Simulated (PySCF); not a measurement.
Spin states and ions at one geometry of [Ra(NH3)3]2+

PySCF 2.14.0, RKS r2SCAN, Ra CRENBL with ECP78, N def2-SVP, H def2-SVP; non-relativistic Hamiltonian with scalar-relativistic core potentials where named; density fitting; no spin-orbit coupling; singlets restricted, open shells unrestricted. The geometry is relaxed for charge +2, singlet, vacuum:

```xyz
13

Ra    0.0000    0.0000    0.0000
N     2.9319   -0.0003    0.0000
H     3.3736   -0.4642    0.8036
H     3.3736   -0.4642   -0.8036
H     3.3722    0.9282    0.0000
N    -1.4657    2.5392    0.0000
H    -1.2848    3.1537    0.8036
H    -1.2848    3.1537   -0.8036
H    -2.4900    2.4563    0.0000
N    -1.4662   -2.5390    0.0000
H    -2.0888   -2.6895    0.8036
H    -2.0888   -2.6895   -0.8036
H    -0.8823   -3.3845    0.0000
```

Energies count from the relaxed state; an electron taken off or put on is at rest in vacuum. Charges and spins are Mulliken's.

Task: Order these states by energy, lowest first.
A. charge +2, singlet, vacuum
B. charge +2, triplet, vacuum
C. charge +3, doublet, vacuum
D. charge +1, doublet, vacuum

Result: D (-7.48 eV), A (0.00 eV), B (6.63 eV), C (18.23 eV).

Task: How do charge and spin on the first atom follow?

Result: 
```csv
state,spin squared,charge on Ra1 (e),spin on Ra1 (e),dipole about the centre of mass (D)
"charge +2, singlet, vacuum",0.00,1.54,0.00,0.00
"charge +2, triplet, vacuum",2.00,0.76,1.02,0.40
"charge +3, doublet, vacuum",0.75,1.68,0.02,0.50
"charge +1, doublet, vacuum",0.75,0.61,0.99,0.02
```

With an electron taken off (doublet) the charges change, summed by element, by Ra +0.15 e, N +0.35 e, H +0.51 e. The vertical ionisation energy is 18.23 eV, against −ε(HOMO) = 15.63 eV of the relaxed state. The level lies 2.6 eV too high, as is usual for semilocal functionals and global hybrids, which keep a self-interaction error.

With an electron put on (doublet) the charges change, summed by element, by Ra -0.92 e, N +0.15 e, H -0.23 e. The vertical electron affinity is 7.48 eV, against −ε(LUMO) = 8.71 eV of the relaxed state.

Open shells may have lower solutions than those found. Hard to converge, so the more doubtful: charge +2, triplet, vacuum; charge +3, doublet, vacuum.

No frequency check is given that shows the relaxed geometry to be a minimum.

Time and hardware: 5 timed runs behind this (inputs of 13 atoms) took 13 s to 3.1 min of wall time each (median 82 s), on 2 threads of Arm Neoverse N1. The hosts were shared, so the times are rough.
